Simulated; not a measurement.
The same redistribution along the group B, Al, Ga.

Calculated with an electronic-structure code (gas phase, PBE0-D4/def2-TZVP geometries, no zero-point term in ΔE). CCSD(T)/CBS adds triple-zeta CCSD(T) − MP2 to the extrapolated MP2 energy (def2 sets, frozen cores). Functionals use def2-TZVPP. For Br, Ga outer-core shells are correlated without core-valence functions, which leaves a few kJ/mol of doubt a bond. Scalar relativity is left out up to krypton. One conformer a species, not always the lowest.

```json
{"reaction": "`ClB(Br)Br` + `C=N[SiH2]N` → `NB(Cl)Br` + `C=N[SiH2]Br`", "ωB97M-V (kJ/mol)": "-104", "r2SCAN-D4 (kJ/mol)": "-101"}
{"reaction": "`[Cl][Al]([Br])[Br]` + `C=N[SiH2]N` → `[NH2][Al]([Cl])[Br]` + `C=N[SiH2]Br`", "ωB97M-V (kJ/mol)": "19", "r2SCAN-D4 (kJ/mol)": "18"}
{"reaction": "`[Cl][Ga]([Br])[Br]` + `C=N[SiH2]N` → `[NH2][Ga]([Cl])[Br]` + `C=N[SiH2]Br`", "ωB97M-V (kJ/mol)": "39", "r2SCAN-D4 (kJ/mol)": "39"}
```

Problem. Give the CCSD(T)/CBS values in the same order. (Best estimate.)

Solution. Computed: -99, 20, 33 kJ/mol.

Largest T1 diagnostic: 0.012, for `C=N[SiH2]N`.

Wall times of runs on species here: PBE0-D4/def2-TZVP vibrational analysis (8 runs), 16 s to 5 min each. They ran on 2 to 4 threads of various AMD EPYC, Arm Neoverse and Intel Xeon processors (where recorded), plus one NVIDIA H100 GPU for one of the runs. Some shared hosts and GPUs; development build.
